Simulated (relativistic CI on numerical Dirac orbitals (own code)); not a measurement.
# Inner-shell lines of Hg⁶²⁺

Method of calculation: Dirac-Coulomb-Breit CI, separate exchange-only KLI orbitals for each configuration, model QED (radiative potential, 1s self-energy scaled to tabulated hydrogen-like ionisation energies), unscaled Slater integrals (own radial code, finite nucleus).

CI space (outside the closed core 1s2 2s2 3s2 3p6): 2p⁶, 2p⁵3d, 2p⁵4s, 2p⁵4d. Levels of other configurations are missing.

The table holds the strongest lines. The upper levels have an inner-shell vacancy. Auger decay, open to those above the ionisation limit, is not computed, and radiative decays to configurations outside the model are missing too. Absolute energies can be off by a few tenths of a per cent, so close lines can change order. LS names give the leading component, which can be well under half, for lower levels too. Brackets number the levels in order of energy.

```json
{"λ (Å)": "1.19942", "Upper": "2p⁵3d ³P°1 [4]", "Lower": "2p⁶ ¹S0 [1]", "A (s⁻¹)": "1.37e+14", "gA (s⁻¹)": "4.11e+14"}
{"λ (Å)": "1.1814", "Upper": "2p⁵3d ¹P°1 [9]", "Lower": "2p⁶ ¹S0 [1]", "A (s⁻¹)": "3.49e+15", "gA (s⁻¹)": "1.05e+16"}
{"λ (Å)": "1.0065", "Upper": "2p⁵3d ³D°1 [11]", "Lower": "2p⁶ ¹S0 [1]", "A (s⁻¹)": "2.18e+15", "gA (s⁻¹)": "6.54e+15"}
{"λ (Å)": "0.953158", "Upper": "2p⁵4s ¹P°1 [15]", "Lower": "2p⁶ ¹S0 [1]", "A (s⁻¹)": "6.24e+13", "gA (s⁻¹)": "1.87e+14"}
{"λ (Å)": "0.924159", "Upper": "2p⁵4d ³P°1 [18]", "Lower": "2p⁶ ¹S0 [1]", "A (s⁻¹)": "4.78e+13", "gA (s⁻¹)": "1.44e+14"}
{"λ (Å)": "0.92014", "Upper": "2p⁵4d ¹P°1 [23]", "Lower": "2p⁶ ¹S0 [1]", "A (s⁻¹)": "1.22e+15", "gA (s⁻¹)": "3.65e+15"}
{"λ (Å)": "0.828422", "Upper": "2p⁵4s ³P°1 [25]", "Lower": "2p⁶ ¹S0 [1]", "A (s⁻¹)": "2.03e+13", "gA (s⁻¹)": "6.09e+13"}
{"λ (Å)": "0.805916", "Upper": "2p⁵4d ³D°1 [27]", "Lower": "2p⁶ ¹S0 [1]", "A (s⁻¹)": "7.66e+14", "gA (s⁻¹)": "2.30e+15"}
```

The calculation behind this needed 0.14 s (wall time) on one thread (processor not recorded).
